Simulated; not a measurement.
Results of a calculation; reference values are marked as such.
Neutral darmstadtium, configuration [Rn] 5f14 6d8 7s1 6f1 (a chosen configuration; the ground configuration is not known). Level of theory: scalar-relativistic Kohn-Sham, SOGGA, spin-polarised, spherical densities, finite nucleus; open shells are filled with parallel spins first (spin-orbit coupling, left out, can overturn this in heavy ions); Fermi nuclear charge, rms radius 6.05 fm (estimated from 0.836 A^(1/3) + 0.57 fm) (a radial shooting solver on a logarithmic mesh with Libxc functionals).

Radial electron density D(r) = 4 pi r^2 rho(r):

r (bohr)   D(r) (e/bohr)  spin D(r)
0.0007958          48.18    0.00192
0.00115            69.72    0.00269
0.001661           96.92    0.00354
0.002419           128.2    0.00425
0.003496           156.1    0.00434
0.005051           171.3    0.00329
0.007298           166.2    0.00105
0.01054            148.5  -0.000724
0.01523            150.1    0.00159
0.02201            193.6     0.0102
0.0318             229.3     0.0232
0.04632            195.8     0.0500
0.06692            191.6     0.0860
0.09669            227.0     0.0329
0.1397             163.3     0.0136
0.2019             172.8      0.148
0.2916             126.8     0.0192
0.4214             69.65      0.239
0.6088             64.64      0.147
0.8867             32.35      0.283
1.281              16.39       1.29
1.851              6.892       1.69
2.675              2.105      0.854
3.864             0.3172      0.148
5.583            0.01831    0.00996
8.067            0.01440     0.0143
11.66            0.05094     0.0509
16.98            0.08624     0.0862
24.53            0.01988     0.0199
35.44          0.0006120   0.000612

D(r) has 6 maxima, at r = 0.00556, 0.0321, 0.0929, 0.219, 0.507, 16.8 bohr, and minima at 0.0127, 0.0570, 0.159, 0.421, 6.66 bohr, inside which lie 1.78, 10.56, 30.27, 62.91, 109.01 electrons.

The run behind this took 0.68 s (wall time) on one thread (processor not recorded).
